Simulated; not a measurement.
Consider the redistribution: `N#[C][Ge]([Cl])([Cl])[C]#N` + `[F][GeH2][F]` → `N#[C][GeH]([Cl])[Cl]` + `N#[C][GeH]([F])[F]`.

Gas-phase electronic energies from the program, PBE0-D4/def2-TZVP geometries. CCSD(T)/CBS adds triple-zeta CCSD(T) − MP2 to the extrapolated MP2 energy (def2 sets, frozen cores). Functionals use def2-TZVPP. For Ge outer-core shells are correlated without core-valence functions, which leaves a few kJ/mol of doubt a bond. Scalar relativity is left out up to krypton.

`N#[C][Ge]([Cl])([Cl])[C]#N`:

```xyz
7

N    -1.386   -1.560   -1.870
C    -0.747   -1.051   -1.059
Ge    0.317   -0.226    0.287
Cl    2.353   -0.500   -0.177
Cl   -0.165   -1.064    2.158
C    -0.072    1.637    0.317
N    -0.300    2.765    0.344
```

`[F][GeH2][F]`:

```xyz
5

F     1.299   -0.689    0.768
Ge   -0.107   -0.021    0.025
F     0.495    1.046   -1.188
H    -0.836    0.820    1.071
H    -0.852   -1.156   -0.675
```

`N#[C][GeH]([Cl])[Cl]`:

```xyz
6

N    -0.366    2.411   -0.706
C    -0.207    1.308   -0.419
Ge    0.048   -0.540    0.017
Cl   -1.332   -1.011    1.558
Cl    2.030   -0.739    0.749
H    -0.173   -1.428   -1.199
```

`N#[C][GeH]([F])[F]`:

```xyz
6

N    -1.724    1.443   -1.103
C    -0.933    0.779   -0.595
Ge    0.320   -0.349    0.302
F     1.596    0.662    0.828
F     0.986   -1.381   -0.890
H    -0.246   -1.153    1.458
```

```tsv
species	CAM-B3LYP energy (Eh)
`N#[C][Ge]([Cl])([Cl])[C]#N`	-3183.32877
`[F][GeH2][F]`	-2278.13233
`N#[C][GeH]([Cl])[Cl]`	-3091.09809
`N#[C][GeH]([F])[F]`	-2370.36872
```

Q: Work out ΔE.

A: ΔE = (-3091.09809) + (-2370.36872) − (-3183.32877) − (-2278.13233) = -0.00571 Eh = -15.0 kJ/mol. CCSD(T)/CBS gives -13.1 kJ/mol.

Largest T1 diagnostic among the species: 0.013.

Leaving LDA and LC-ωPBE aside and taking each functional with its dispersion term where it has one, the values, not all of them listed here, spread over 4.6 kJ/mol, from r2SCAN0-D4 to BLYP-D4. In def2-TZVPP, CCSD(T) changes the Hartree–Fock value by +7.6 kJ/mol (the triples alone add +1.6 kJ/mol) and MP2 changes it by +10.3 kJ/mol.

Wall times of runs on species here (5 to 7 atoms): BLYP-D4/def2-TZVPP single point (4 runs), 0.6 to 3.8 s each on 2 to 4 threads; LC-wPBE/def2-TZVPP single point (3 runs), 0.9 to 7.5 s each on 2 to 4 threads; CCSD(T)/def2-TZVPP single point (4 runs), 8 s to 5 min each on 2 to 4 threads, plus one NVIDIA H100 GPU for one of the runs; PBE0-D4/def2-TZVP vibrational analysis (3 runs), 23 s to 3 min each on 2 to 4 threads. They ran on AMD EPYC 9R45 or Arm Neoverse V2 (where recorded). Some hosts and some GPUs were shared with other jobs. The program was a development build.
